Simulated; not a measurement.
Rg+, 110 electrons, occupied as [Hg] 5f14 6p5 6d9 7s2 (not the ground configuration). Method: scalar-relativistic Kohn-Sham, PBEsol, spin-polarised, spherical densities, finite nucleus; open shells are filled with parallel spins first (spin-orbit coupling, left out, can overturn this in heavy ions); Fermi nuclear charge, rms radius 6.05 fm (estimated from 0.836 A^(1/3) + 0.57 fm); computed with a radial shooting solver on a logarithmic mesh with Libxc functionals.

X-ray form factor f0, the Fourier transform of the density (f0(0) = 110):

sin(theta)/lambda (1/angstrom),f0 (electrons)
0.05,108.736
0.1,105.286
0.15,100.462
0.2,95.097
0.25,89.765
0.3,84.741
0.4,75.856
0.5,68.334
0.6,61.900
0.8,51.628
1,44.073
1.25,37.285
1.5,32.250
2,24.463

Run time: the calculation behind this took 0.38 s of wall time on one thread (processor not recorded).
